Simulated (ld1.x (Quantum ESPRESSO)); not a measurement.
**Building the PAW potential for curium (PBEsol, scalar-relativistic).**

ld1.x (Quantum ESPRESSO) 7.5 was run on this input:

```
&input
   title='Cm', zed=96., rel=1, dft='PBESOL', iswitch=3,
   config='[Rn] 5f7 6d1 7s2 7p0',
   nld=3, rlderiv=3.95, eminld=-6.0, emaxld=5.0, deld=0.02
 /
 &inputp
   pseudotype=3, lpaw=.true., tm=.true., lloc=-2, rcloc=2.45,
   nlcc=.true., rcore=2.00,
   which_augfun='PSQ', rmatch_augfun_nc=.true.,
   file_pseudopw='Cm.UPF', file_wfcaegen='ae.wfc', file_wfcncgen='nc.wfc', file_beta='beta', file_chi='chi', file_wfcusgen='us.wfc'
 /
6
6S  1  0   2.00   0.00  2.20  2.45  0.0
7S  2  0   2.00   0.00  2.20  2.45  0.0
6P  2  1   6.00   0.00  2.55  2.90  0.0
7P  3  1   0.00   0.00  2.55  2.90  0.0
6D  3  2   1.00   0.00  3.00  3.65  0.0
6D  3  2   0.00   3.20  3.00  3.65  0.0
 &test
   configts(1)='6s2 6p6 6d1 7s2 7p0'
 /
```

Command:

```bash
ld1.x < Cm.in > Cm.out
```

Output (shortened: banner, matrices, multipoles, cross overlaps and the repeated all-electron block are left out):

```
Program LD1 v.7.5
     --------------------------- All-electron run ----------------------------

     Cm
     scalar relativistic calculation

     atomic number is 96.00
     dft =PBESOL   lsd =0 sic =0 latt =0  beta=0.20 tr2=1.0E-14
     Exchange-correlation= PBESOL
                           (   1   4  10   8   0   0   0)
     mesh =1295 r(mesh) = 100.54967 a.u. xmin = -7.00 dx = 0.01250
     1 Ry =  13.60569312 eV, c = 137.03599908

     n l     nl                  e(Ry)          e(Ha)          e(eV)
     1 0     1S 1( 2.00)     -9477.2735     -4738.6367   -128944.8743
     2 0     2S 1( 2.00)     -1801.6485      -900.8243    -24512.6771
     2 1     2P 1( 6.00)     -1471.5662      -735.7831    -20021.6783
     3 0     3S 1( 2.00)      -461.2860      -230.6430     -6276.1163
     3 1     3P 1( 6.00)      -370.6799      -185.3400     -5043.3570
     4 0     4S 1( 2.00)      -120.6383       -60.3191     -1641.3671
     4 1     4P 1( 6.00)       -91.1219       -45.5609     -1239.7766
     3 2     3D 1(10.00)      -297.6496      -148.8248     -4049.7289
     5 0     5S 1( 2.00)       -27.5107       -13.7554      -374.3027
     5 1     5P 1( 6.00)       -18.1828        -9.0914      -247.3902
     4 2     4D 1(10.00)       -63.3572       -31.6786      -862.0183
     6 0     6S 1( 2.00)        -4.1240        -2.0620       -56.1099
     5 2     5D 1(10.00)        -8.8917        -4.4459      -120.9781
     4 3     4F 1(14.00)       -34.5700       -17.2850      -470.3491
     6 1     6P 1( 6.00)        -1.9092        -0.9546       -25.9759
     5 3     5F 1( 7.00)        -0.5004        -0.2502        -6.8079
     6 2     6D 1( 1.00)        -0.1493        -0.0747        -2.0316
     7 0     7S 1( 2.00)        -0.3350        -0.1675        -4.5577
     7 1     7P 1( 0.00)        -0.0795        -0.0398        -1.0823

     final scf error:  4.9E-15 reached in  29 iterations

     Etot =  -62436.475993 Ry,  -31218.237997 Ha, -849491.532048 eV

     Ekin =   75004.784874 Ry,   37502.392437 Ha, 1020492.085748 eV
     Encl = -159498.753441 Ry,  -79749.376721 Ha,-2170091.092825 eV
     Eh   =   23062.797277 Ry,   11531.398639 Ha,  313785.342313 eV
     Exc  =   -1005.304703 Ry,    -502.652352 Ha,  -13677.867284 eV

     normalization and overlap integrals

     s(1S/1S) =  1.000000  <r> =   0.0128  <r2> =    0.0002  r(max) =   0.0075
     s(2S/2S) =  1.000000  <r> =   0.0536  <r2> =    0.0034  r(max) =   0.0450
     s(2P/2P) =  1.000000  <r> =   0.0507  <r2> =    0.0031  r(max) =   0.0392
     s(3S/3S) =  1.000000  <r> =   0.1386  <r2> =    0.0220  r(max) =   0.1285
     s(3P/3P) =  1.000000  <r> =   0.1439  <r2> =    0.0241  r(max) =   0.1318
     s(4S/4S) =  1.000000  <r> =   0.2987  <r2> =    0.1006  r(max) =   0.2860
     s(4P/4P) =  1.000000  <r> =   0.3239  <r2> =    0.1190  r(max) =   0.3082
     s(3D/3D) =  1.000000  <r> =   0.1312  <r2> =    0.0201  r(max) =   0.1079
     s(5S/5S) =  1.000000  <r> =   0.6126  <r2> =    0.4194  r(max) =   0.5831
     s(5P/5P) =  1.000000  <r> =   0.6923  <r2> =    0.5377  r(max) =   0.6526
     s(4D/4D) =  1.000000  <r> =   0.3352  <r2> =    0.1291  r(max) =   0.3082
     s(6S/6S) =  1.000000  <r> =   1.3429  <r2> =    2.0150  r(max) =   1.2345
     s(5D/5D) =  1.000000  <r> =   0.8044  <r2> =    0.7346  r(max) =   0.7303
     s(4F/4F) =  1.000000  <r> =   0.3275  <r2> =    0.1250  r(max) =   0.2653
     s(6P/6P) =  1.000000  <r> =   1.6820  <r2> =    3.1907  r(max) =   1.4891
     s(5F/5F) =  1.000000  <r> =   1.2311  <r2> =    1.8773  r(max) =   0.9145
     s(6D/6D) =  1.000000  <r> =   3.1857  <r2> =   12.4097  r(max) =   2.2494
     s(7S/7S) =  1.000000  <r> =   3.8077  <r2> =   16.4312  r(max) =   3.2322
     s(7P/7P) =  1.000000  <r> =   5.9176  <r2> =   40.5997  r(max) =   4.7619

     ------------------------ End of All-electron run ------------------------

     --------------------- Generating PAW atomic setup --------------------

      Generating local potential from pseudized AE potential:
      Matching radius rcloc =   2.4500
      Enforcing V''(0)=0 (lloc=-2)

      Local pseudo, rcloc= 2.425 Estimated cut-off energy=     5.57 Ry

      Computing core charge for nlcc:

       r > 2.01 : true rho core
       r < 2.01 : rho core = a sin(br)/r    a=   1.40  b=   1.32

      Integrated core pseudo-charge :   2.94
      Wfc-us  6S rcutus= 2.425  Estimated cut-off energy=     9.81 Ry
      Wfc-us  7S rcutus= 2.425  Estimated cut-off energy=    19.83 Ry
      Wfc-us  6P rcutus= 2.888  Estimated cut-off energy=    10.46 Ry
      Wfc-us  7P rcutus= 2.888  Estimated cut-off energy=    19.47 Ry
      Wfc-us  6D rcutus= 3.617  Estimated cut-off energy=     8.81 Ry
      Wfc-us  6D rcutus= 3.617  Estimated cut-off energy=    11.09 Ry

     Required augmentation: PSQ   radius:    3.650000

     Q pseudized with Bessel functions
     Expected ecutrho=      53.0603 due to l1=  0   l2=  2

     Estimated PAW energy =-1062.183816 Ryd

     ------------------- End of pseudopotential generation -------------------

     Computing logarithmic derivative in   3.97260
     Message from routine run_pseudo:
     Warning: convergence not achieved
     Computing logarithmic derivative in   3.97260
     Computing the partial wave expansion
     R is outside the sphere for l=    0 j= 0.00
     R is outside the sphere for l=    0 j= 0.00
     R is outside the sphere for l=    1 j= 0.00
     R is outside the sphere for l=    1 j= 0.00
     R is outside the sphere for l=    2 j= 0.00
     R is outside the sphere for l=    2 j= 0.00

     ---------------------- Testing the pseudopotential ----------------------

     Cm
     scalar relativistic calculation

     atomic number is 96.00   valence charge is 11.00
     dft = SLA  PW   PSX  PSC   lsd =0 sic =0 latt =0  beta=0.20 tr2=1.0E-14
     mesh =1295 r(mesh) = 100.54967 xmin = -7.00 dx = 0.01250

     n l     nl             e AE (Ry)        e PS (Ry)    De AE-PS (Ry)
     1 0     6S   1( 2.00)       -4.12400       -4.12395       -0.00006
     2 1     6P   1( 6.00)       -1.90919       -1.90916       -0.00004
     3 2     6D   1( 1.00)       -0.14932       -0.14931       -0.00001
     2 0     7S   1( 2.00)       -0.33498       -0.33498       -0.00001
     3 1     7P   1( 0.00)       -0.07955       -0.07955       -0.00000

     eps = 1.0E-11  iter =201

     Etot =  -62436.475993 Ry,  -31218.237997 Ha, -849491.532048 eV
     Etotps = -1062.183814 Ry,    -531.091907 Ha,  -14451.747014 eV

     Ekin =     174.540180 Ry,      87.270090 Ha,    2374.740132 eV
     Encl =    -285.000260 Ry,    -142.500130 Ha,   -3877.626080 eV
     Ehrt =      53.581160 Ry,      26.790580 Ha,     729.008822 eV
     Ecxc =   -1005.304894 Ry,    -502.652447 Ha,  -13677.869888 eV
     (Ecc =      -1.918757 Ry,      -0.959379 Ha,     -26.106025 eV)

     ---------------------- End of pseudopotential test ----------------------
```

Generation and configuration tests took about 17 s on one core of a shared server CPU.
